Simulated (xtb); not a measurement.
C7H7, charge +1, singlet, geometry from GFN2-xTB (a state made from the parent by changing its charge). Base run: GFN0-xTB in xtb.

The xtb input:
```
$ xtb mol.xyz --gfn 0 --chrg 1 --json

# file mol.xyz
14

C      2.29343534     0.49391118     0.32169268
C      0.85748871     0.18805975     0.11299353
C      0.49672912    -1.18720891    -0.05724573
C     -0.80305290    -1.29931904    -0.21768404
C     -1.89355458    -0.55593682    -0.27553294
C     -1.48188375     0.78916309    -0.09897274
C     -0.16015798     1.13244530     0.08566963
H      2.61964282     0.14454779     1.30191924
H      2.91753649     0.00670887    -0.42537173
H      2.45931238     1.56716492     0.26787323
H      1.24722224    -1.95776900    -0.03884145
H     -2.92027566    -0.83484168    -0.42398510
H     -2.26787000     1.53107843    -0.12032076
H      0.09040782     2.17642333     0.21320428
```

Each row names what was changed in the base input (with any setting that the change needs).

| change | ΔE vs base (kcal/mol) | HOMO-LUMO gap (eV) |
|---|---|---|
| base | 0.000 | 2.35 |
| etemp = 10 | 0.000 | 2.35 |
| etemp = 5000 | -3.19 | 2.35 |
| file = coord | 0.000 | 2.35 |
